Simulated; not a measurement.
Someone proposes this structure and relaxes it. Cl3H3Si3, drawn as [SiH2]=[Si](Cl)[SiH](Cl)Cl.

```xyz
9

Si     1.6614     0.0084    -0.1943
Cl     1.8245    -1.6897    -1.4076
Cl     2.1901    -0.4843     1.7704
Si    -0.4472     0.7385    -0.2287
Si    -1.9417    -0.4752     0.4036
Cl    -0.8787     2.6696    -0.9115
H      2.5544     1.0629    -0.6969
H     -1.6300    -1.8303     0.8817
H     -3.3328     0.0002     0.3833
```
Charge 0, spin multiplicity 1.

Does this structure survive relaxation with PBE0/def2-TZVP, restricted, and what comes out?

After 9 energy evaluations the energy has fallen by 7.07 kcal/mol and the intended bonds are there. The end point (Cs): saddle of order 1 or more (105i, 25i cm⁻¹; values under 40i may be noise). The lowest imaginary mode moves mainly H8, Si4. The symmetry of the start probably held the run here.
Followed downhill from there, the structure relaxes by a further 2.23 kcal/mol and now the bonds are those of the previous point (now against before: another conformation, Cl–Si–Si–Cl torsions 53/174° against 120°). The end point (C1): minimum.

Final geometry:
Distances (Å): Si1–Cl2 2.049, Si1–Cl3 2.046, Si1–Si4 2.327, Si1–H7 1.479, Si4–Si5 2.167, Si4–Cl6 2.054, Si5–H8 1.482, Si5–H9 1.483; angles (°): Cl2–Si1–Cl3 110.3, Cl2–Si1–Si4 106.5, Cl2–Si1–H7 107.9, Cl3–Si1–Si4 112.1, Cl3–Si1–H7 106.9, Si4–Si1–H7 113.2, Si1–Si4–Si5 119.1, Si1–Si4–Cl6 111.6, Si5–Si4–Cl6 120.0, Si4–Si5–H8 115.7, Si4–Si5–H9 120.1, H8–Si5–H9 113.8.

Another start of this set ends 11.6 kcal/mol lower at this level (Cl[Si@@H]1[SiH2][Si]1(Cl)Cl; C1). Bonds are judged by distance (1.2 times the sum of covalent radii, 1.32 for bridging hydrogen, 1.5 where pieces are held stiffly; atoms across a flat four-ring of two O, N, S or halogen bridges, and doubly bridged s-block atoms, are not joined).
